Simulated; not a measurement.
Problem. These are the eigenvalues of the occupied orbitals of an atom or ion with whole-number occupations (hartree). All-electron calculation, Dirac Kohn-Sham, PBEsol, spin-unpolarised, spherical densities, finite nucleus; Fermi nuclear charge, rms radius of each element as measured or else 0.836 A^(1/3) + 0.57 fm. Program: a radial shooting solver on a logarithmic mesh with Libxc functionals.

orbital  eigenvalue
1s1/2     -7751.092
2s1/2     -1603.687
2p1/2     -1569.738
2p3/2     -1080.562
3s1/2     -433.6064
3p1/2     -415.5379
3p3/2     -296.5172
3d3/2     -266.7832
3d5/2     -247.4390
4s1/2     -126.3662
4p1/2     -117.1776
4p3/2     -82.85761
4d3/2     -68.27488
4d5/2     -62.96667
4f5/2     -43.88074
4f7/2     -42.30038
5s1/2     -34.22548
5p1/2     -29.98549
5p3/2     -19.88488
5d3/2     -13.63677
5d5/2     -12.24659
6s1/2      -6.99970
6p1/2      -5.37800
5f5/2      -4.78657
5f7/2      -4.47294
6p3/2      -3.06841
6d3/2      -1.13732
6d5/2      -0.92947
7s1/2      -0.82077
7p1/2      -0.42648
7p3/2      -0.17289

Which element is it, and in what charge state? The configuration may be excited. Open shells, if any, are shared by 2j + 1.

Solution. Z = 116, livermorium, charge 0: Lv in [Rn] 5f14 6d10 7s1 7p5. The list shows which subshells hold electrons but not how many an open one holds; the 1s level, -7751.1 hartree, gives Z - s = 124.5 by -(Z - s)^2/2, which with screening and relativity narrows Z to a few neighbours, and the depths of the outer levels then fix element, charge and occupations together.

Time and hardware: the calculation behind this took 0.21 s of wall time on one thread (processor not recorded).
